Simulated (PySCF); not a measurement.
HFMg, singlet, geometry from GFN2-xTB (such geometries of metal compounds can be far from the true shape); HF/def2-SVPD, SS(V)PE(acetonitrile) (PySCF).

Here is a job for PySCF.
```python
from pyscf import gto, scf, solvent

mol = gto.Mole()
mol.atom = '''
    Mg   -0.000000   -0.000000   -0.621154
    H    -0.000000   -0.000000   -2.149800
    F     0.000000    0.000000    1.067072
'''
mol.basis = 'def2-svpd'
mol.charge = 0
mol.spin = 0
mol.verbose = 4
mol.build()

mf = scf.RHF(mol)
mf = mf.PCM()
mf.with_solvent.method = 'SS(V)PE'
mf.with_solvent.eps = 35.688
mf.kernel()
```

Task: Predict the main parts of the log of this PySCF run.

Result: 
```
PySCF version 2.14.0

[INPUT] verbose = 4
[INPUT] num. atoms = 3
[INPUT] num. electrons = 22
[INPUT] charge = 0
[INPUT] spin (= nelec alpha-beta = 2S) = 0
[INPUT] symmetry False subgroup None
[INPUT] Mole.unit = angstrom
[INPUT] Symbol           X                Y                Z      unit          X                Y                Z       unit  Magmom
[INPUT]  1 Mg     0.000000000000   0.000000000000  -0.621154000000 AA    0.000000000000   0.000000000000  -1.173810941178 Bohr   0.0
[INPUT]  2 H      0.000000000000   0.000000000000  -2.149800000000 AA    0.000000000000   0.000000000000  -4.062533222590 Bohr   0.0
[INPUT]  3 F      0.000000000000   0.000000000000   1.067072000000 AA    0.000000000000   0.000000000000   2.016473835192 Bohr   0.0

nuclear repulsion = 39.487367952734
number of shells = 22
number of NR pGTOs = 82
number of NR cGTOs = 52
basis = def2-svpd
ecp = {}

******** <class 'pyscf.solvent._attach_solvent.PCMRHF'> ********
method = PCMRHF
initial guess = minao
damping factor = 0
level_shift factor = 0
DIIS = <class 'pyscf.scf.diis.CDIIS'>
diis_start_cycle = 1
diis_space = 8
diis_damp = 0
SCF conv_tol = 1e-09
SCF conv_tol_grad = None
SCF max_cycles = 50
direct_scf = True
direct_scf_tol = 1e-13
******** <class 'pyscf.solvent.pcm.PCM'> (In testing) ********

WARN: PCM is an experimental feature. It is still in testing.
Features and APIs may be changed in the future.

lebedev_order = 29 (302 grids per sphere)
eps = 35.688
frozen = False
Set gradient conv threshold to 3.16228e-05
Initial guess from minao.
PCM E_diel = -0.00131458028738129
Solvent Energy = -0.00131458028738129
init E= -299.250619737261
  HOMO = -0.38369712739265  LUMO = -0.0142926785365192  gap/eV = 10.05201
PCM E_diel = -0.0259046698739669
Solvent Energy = -0.0259046698739669
cycle= 1 E= -299.47410246153  delta_E= -0.223  |g|= 0.56  |ddm|= 1.64
  HOMO = -0.414618515750245  LUMO = 0.0497964476231952  gap/eV = 12.63737
PCM E_diel = -0.0247644455342974
Solvent Energy = -0.0247644455342974
cycle= 2 E= -299.526659808282  delta_E= -0.0526  |g|= 0.386  |ddm|= 0.661
  HOMO = -0.416639332135278  LUMO = 0.049812487184995  gap/eV = 12.69280
PCM E_diel = -0.0272300180607531
Solvent Energy = -0.0272300180607531
cycle= 3 E= -299.551243549967  delta_E= -0.0246  |g|= 0.0371  |ddm|= 0.227
  HOMO = -0.414432582973211  LUMO = 0.0503686441668167  gap/eV = 12.64789
PCM E_diel = -0.0292658748546452
Solvent Energy = -0.0292658748546452
cycle= 4 E= -299.552906922566  delta_E= -0.00166  |g|= 0.00808  |ddm|= 0.128
  HOMO = -0.415467227171418  LUMO = 0.0504442485502675  gap/eV = 12.67810
PCM E_diel = -0.0299380101524807
Solvent Energy = -0.0299380101524807
cycle= 5 E= -299.552996798658  delta_E= -8.99e-05  |g|= 0.00192  |ddm|= 0.0197
  HOMO = -0.415514758939799  LUMO = 0.0504688964304801  gap/eV = 12.68006
PCM E_diel = -0.0301088159704867
Solvent Energy = -0.0301088159704867
cycle= 6 E= -299.553001517306  delta_E= -4.72e-06  |g|= 0.000276  |ddm|= 0.00732
  HOMO = -0.415540682502379  LUMO = 0.0504704597893042  gap/eV = 12.68081
PCM E_diel = -0.0301174641522705
Solvent Energy = -0.0301174641522705
cycle= 7 E= -299.55300158235  delta_E= -6.5e-08  |g|= 4.75e-05  |ddm|= 0.00196
  HOMO = -0.415542425182613  LUMO = 0.0504705927765935  gap/eV = 12.68086
PCM E_diel = -0.0301168607547686
Solvent Energy = -0.0301168607547686
cycle= 8 E= -299.55300158385  delta_E= -1.5e-09  |g|= 1.07e-05  |ddm|= 0.000198
  HOMO = -0.415541226082262  LUMO = 0.0504706087441437  gap/eV = 12.68083
PCM E_diel = -0.030116747093798
Solvent Energy = -0.030116747093798
cycle= 9 E= -299.553001583928  delta_E= -7.83e-11  |g|= 1.57e-06  |ddm|= 4.1e-05
  HOMO = -0.415541235121233  LUMO = 0.0504705996124871  gap/eV = 12.68083
PCM E_diel = -0.0301167473462156
Solvent Energy = -0.0301167473462156
Extra cycle  E= -299.55300158393  delta_E= -1.31e-12  |g|= 6.39e-07  |ddm|= 9.59e-06
converged SCF energy = -299.55300158393
```
